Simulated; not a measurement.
The gradient vanishes at this geometry of CH4Ge2.

```xyz
7

C      0.0003     0.0022    -0.0028
Ge    -1.7322     0.2062     0.0078
Ge     1.7323    -0.2062    -0.0080
H     -2.7077    -0.9705     0.0603
H     -2.4088     1.5771    -0.0368
H      2.5674    -0.2568     1.2723
H      2.5487    -0.3521    -1.2929
```
Charge 0, spin multiplicity 1.

Task: A frequency calculation with PBE0/def2-TZVP, restricted follows. What does it show?

Result: Minimum. Vibrational wavenumbers (cm⁻¹): 82, 82, 358, 437, 437, 454 (the lowest ones). Another start of this set ends 64.1 kcal/mol lower at this level (bonds 2 C–Ge, 2 C–H, 1 Ge–Ge, 4 Ge–H; C2v).
